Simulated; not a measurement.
Exchange energies: the exact (Fock) value of the Kohn-Sham orbitals and density-functional approximations, as 100 (|E| - |E exact|)/|E exact|, negative where the magnitude is too small. Species: Dy65+ 1s1; Ba+ [Xe] 6s1; Ag [Kr] 4d10 5s1; Ra2+ [Rn]; Mn [Ar] 3d5 4s2. Calculated with a radial shooting solver on a logarithmic mesh with Libxc functionals: non-relativistic Kohn-Sham, exchange-only B88, spin-polarised, spherical densities, point nucleus. Every spin shell is full or empty, so the densities are truly spherical. Functionals are evaluated on that one density, not self-consistently.

functional          Dy65+       Ba+        Ag      Ra2+        Mn
exact (hartree)  -20.6203  -188.939  -143.821  -401.072  -50.8485
LDA                -14.23     -4.65     -4.92     -3.69     -6.41
PBE                 -2.09     -0.42     -0.38     -0.38     -0.24
revPBE              -0.63     -0.30     -0.23     -0.30     +0.03
RPBE                -0.41     -0.25     -0.17     -0.27     +0.14
PW91                -1.80     -0.01     +0.05     0.00     +0.20
PW86                -0.36     -0.24     -0.11     -0.47     +0.51
OPTX                -0.61     +1.33     +1.21     +1.95     +0.64
WC                  -4.04     -0.82     -0.83     -0.64     -1.01
G96                 -0.41     +0.36     +0.39     +0.43     +0.42
APBE                -0.56     +0.28     +0.38     +0.18     +0.74
TPSS                0.00     -0.33     -0.21     -0.49     +0.27
revTPSS             0.00     -0.94     -0.86     -0.94     -0.47
r2SCAN              0.00     -0.14     -0.05     -0.23     +0.13
MS2                 0.00     -0.62     -0.52     -0.71     -0.01
Tao-Mo              0.00     -0.83     -0.74     -0.87     -0.23

Cost: 5 timed runs behind this needed 0.04 to 0.28 s of wall time each (median 0.21 s), on one thread (processor not recorded).
